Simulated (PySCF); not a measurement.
Computed with PySCF with B3LYP-D3(BJ)/def2-TZVP // r2SCAN-D4/def2-SVP. All species are isolated molecules in the gas phase. One relaxed conformer stands for a flexible species; it need not be the lowest. B3LYP has the VWN-RPA correlation part, as in Gaussian. 

Reference species: [Zr(Cl)4] (neutral, multiplicity 1).

```json
{
 "LUMO": "-2.95 eV",
 "HOMO–LUMO gap": "6.48 eV"
}
```

Changed species: [Zr(Cl)3(OCH3)] (1 of 4 Cl replaced by OCH3; the reference has 0 of 4 Cl replaced by OCH3).

Question: Give the shifts of the LUMO and HOMO–LUMO gap.

Answer: the LUMO rises by 0.83 eV, to -2.12 eV; the HOMO–LUMO gap goes up by 0.29 eV, to 6.77 eV.
